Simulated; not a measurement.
Results of a calculation; reference values are marked as such.
Species: neutral meitnerium. Configuration: [Rn] 5f14 6d7 7s2 (a chosen configuration; the ground configuration is not known). Level of theory: scalar-relativistic Kohn-Sham, PBE, spin-unpolarised, spherical densities, finite nucleus; Fermi nuclear charge, rms radius 6.02 fm (estimated from 0.836 A^(1/3) + 0.57 fm); hard spherical wall at 2 bohr (a radial shooting solver on a logarithmic mesh with Libxc functionals).

Normalised radial functions P(r) = r R(r), r in bohr:

r,5p,6s
0.0006872,0.0068,0.1078
0.001025,0.0125,0.1312
0.001529,0.0229,0.1547
0.002263,0.0411,0.1735
0.003377,0.0738,0.1803
0.005037,0.1292,0.1615
0.007515,0.2170,0.1010
0.01121,0.3391,-0.0116
0.01673,0.4671,-0.1572
0.02495,0.5065,-0.2547
0.03693,0.3011,-0.1713
0.05509,-0.2281,0.1380
0.08218,-0.6878,0.3568
0.1226,-0.2617,0.0009
0.1829,0.8204,-0.4854
0.2728,0.5560,0.0561
0.407,-1.1545,0.6853
0.6024,-1.5277,-0.2602
0.8987,-0.5782,-1.2101
1.341,-0.0733,-0.8144
2,0.0000,0.0000

5p: eigenvalue -353.77 eV, 3 radial nodes at r = 0.0473, 0.135, 0.313 bohr, <r> = 0.554 bohr, 90 % of the charge inside 0.784 bohr. 6s: eigenvalue -47.910 eV, 5 radial nodes at r = 0.0108, 0.0471, 0.123, 0.267, 0.559 bohr, <r> = 1.00 bohr, 90 % of the charge inside 1.40 bohr.

Run time: the calculation behind this took 0.14 s (wall time) on one thread (processor not recorded).
